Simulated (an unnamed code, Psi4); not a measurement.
**A ladder of methods for C3H2F4 (2,3,3,3-tetrafluoropropene)**

C3H2F4 has 9 atoms, charge 0, and is taken as a singlet. SMILES: `C=C(F)C(F)(F)F`. Geometry: relaxed at PBE0-D4/def2-TZVP.

```xyz
9

C     0.1413   -0.9422    1.0736
C    -0.0347   -0.5257   -0.1617
F    -0.2258   -1.3531   -1.1860
C    -0.0505    0.9093   -0.6152
F    -1.2189    1.2168   -1.1842
F     0.1433    1.7397    0.4076
F     0.9056    1.1340   -1.5198
H     0.1361   -1.9994    1.3020
H     0.2922   -0.2257    1.8668
```

Quantity: the energy change with the C2–C4 bond stretched from 1.505 to 1.956 Å, in eV. The values are calculated.

```csv
level,kind,program,value (eV),CPU time (all runs)
SVWN5/def2-SVP (restricted),LDA,unnamed code,1.54,10 s
BLYP/def2-SVP (restricted),GGA,unnamed code,1.19,16 s
r2SCAN/def2-SVP (restricted),meta-GGA,unnamed code,1.48,33 s
TPSSh-D3(BJ)/def2-SVP (density fitting) (restricted),hybrid meta-GGA,Psi4,1.41,-
CAM-B3LYP/def2-SVP (restricted),range-separated hybrid,unnamed code,1.61,21 s
wB97M-V/def2-SVP (restricted),range-separated hybrid,unnamed code,1.60,3 min
B2PLYP/def2-SVP (restricted),double hybrid,unnamed code,1.54,30 s
MP2/def2-SVP (restricted),perturbation theory,unnamed code,1.62,10 s
CCSD/def2-SVP (restricted),coupled cluster or CI,unnamed code,1.62,2 min
```

The first shape isn't each level's own minimum. The values span 1.19 to 1.62 eV. Times are those of the runs behind each value, whatever else they computed, on shared processors of several kinds: orders of magnitude only.

Hardware used for the timed runs behind this: one thread of Arm Neoverse V2 or Intel Xeon 6975P-C (Granite Rapids). The hosts were shared, and the unnamed code was a development build.
